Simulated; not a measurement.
Consider the formal exchange of groups at the Si–Cl bond: `C[Si](F)(Cl)Br` + CH₄ → `C[Si](C)(F)Br` + HCl.

Isolated molecules relaxed with PBE0-D4/def2-TZVP; ΔE leaves out vibrations. CCSD(T)/CBS adds triple-zeta CCSD(T) − MP2 to the extrapolated MP2 energy (def2 sets, frozen cores). This one scheme is used for every species. Functionals use def2-TZVPP. B3LYP here is the variant with VWN-RPA as its local correlation; programs differ in this. For Br outer-core shells are correlated without core-valence functions, which leaves a few kJ/mol of doubt a bond. Scalar relativity is left out up to krypton.

| level | ΔE (kJ/mol) | difference from CCSD(T)/CBS |
| --- | --- | --- |
| PBE-D4 | 96.0 | 0.2 |
| r2SCAN-D4 | 100.2 | 4.4 |
| PBE0-D4 | 96.1 | 0.3 |
| B3LYP-D4 | 98.6 | 2.8 |
| ωB97M-V | 96.7 | 0.9 |
| r2SCAN | 100.5 | 4.7 |
| PBE0 | 96.2 | 0.4 |
| B3LYP | 98.2 | 2.4 |
| MP2/def2-TZVPP | 98.2 | 2.4 |
| SCS-MP2/def2-TZVPP | 97.4 | 1.6 |
| CCSD/def2-TZVPP | 92.3 | -3.5 |
| CCSD(T)/def2-TZVPP | 92.7 | -3.1 |
| MP2/def2-QZVPP | 100.0 | 4.2 |
| SCS-MP2/def2-QZVPP | 99.1 | 3.3 |
| HF/CBS(def2) | 101.4 | 5.6 |
| MP2/CBS(def2) | 101.3 | 5.5 |
| CCSD(T)/CBS | 95.8 | 0 |

Largest T1 diagnostic among the species: 0.009.

In def2-TZVPP, CCSD(T) changes the Hartree–Fock value by −8.6 kJ/mol (the triples alone add +0.4 kJ/mol) and MP2 changes it by −3.0 kJ/mol.

CCSD(T)/CBS has its own doubt, a few kJ/mol and more with outer-core shells, so smaller differences from it don't rank the levels.

Wall times of runs on species here (2 to 11 atoms): B97M-V/def2-TZVPP single point (3 runs), 0.7 to 11 s each on 2 to 4 threads; MP2/def2-QZVPP single point (2 runs), 9.5 to 22 s each on 2 to 4 threads, plus one NVIDIA H100 GPU for one of the runs. The processor was AMD EPYC 7R13 (where recorded). Some hosts and some GPUs were shared, so the times are rough. The program was a development build.
